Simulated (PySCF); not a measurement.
## What the low excited states add to the polarisability

Species: C₅H₃F₃NP.
SMILES: `FC(F)(F)c1cpccn1`

Method: TDDFT CAM-B3LYP/def2-SVPD, vertical, gas phase, core orbitals frozen in the response (PySCF). Isolated species at its GFN2-xTB geometry, gas phase. Torsions of this conformer, `[F:1][C:2]([F:3])([F:4])[c:5]1[cH:6][p:7][cH:8][cH:9][n:10]1`: F1–C2–C5–C6 59°.

Computed singlets:

```
state  E (eV)       f
   S1    4.33   0.011
   S2    4.90  0.0005
   S3    4.99   0.013
   S4    5.33  0.0077
   S5    5.48   0.074
   S6    6.17  0.0001
   S7    6.27   0.244
   S8    6.40  0.0001
```

Problem. Build the mean polarisability up from these states and compare it with the full response value.

Solution. Each state adds f / ΔE² (ΔE in hartree, 27.2114 eV).

```json
{"state": "S1", "f/ΔE² (au)": "0.42", "running sum (au)": "0.42", "running share of α (%)": "0.5"}
{"state": "S2", "f/ΔE² (au)": "0.01", "running sum (au)": "0.43", "running share of α (%)": "0.5"}
{"state": "S3", "f/ΔE² (au)": "0.38", "running sum (au)": "0.81", "running share of α (%)": "0.9"}
{"state": "S4", "f/ΔE² (au)": "0.20", "running sum (au)": "1.01", "running share of α (%)": "1.2"}
{"state": "S5", "f/ΔE² (au)": "1.83", "running sum (au)": "2.85", "running share of α (%)": "3.3"}
{"state": "S6", "f/ΔE² (au)": "0.00", "running sum (au)": "2.85", "running share of α (%)": "3.3"}
{"state": "S7", "f/ΔE² (au)": "4.60", "running sum (au)": "7.45", "running share of α (%)": "8.5"}
{"state": "S8", "f/ΔE² (au)": "0.00", "running sum (au)": "7.45", "running share of α (%)": "8.5"}
```

The full response gives 87.60 au (12.98 Å³), so 80.1 au comes from the higher roots of the same equations.

Problem. By how much does the contribution of these states grow at 632.8 nm?

Solution. With ω = 0.0720 hartree each state's term in the mean polarisability goes from f / ΔE² to f / (ΔE² − ω²); the sum over all 8 states goes from 7.45 to 8.43 au, a rise of 0.98 au.

The largest single term belongs to S7, which also has the largest f.

A one-level model with all 54 active electrons at a single energy would need ΔE = √(N/α) = 21.4 eV to give this α, against S1 at 4.33 eV.

The TDDFT CAM-B3LYP/def2-SVPD run behind this (13 atoms in its input) needed 2.3 min of wall time on one thread (processor not recorded).
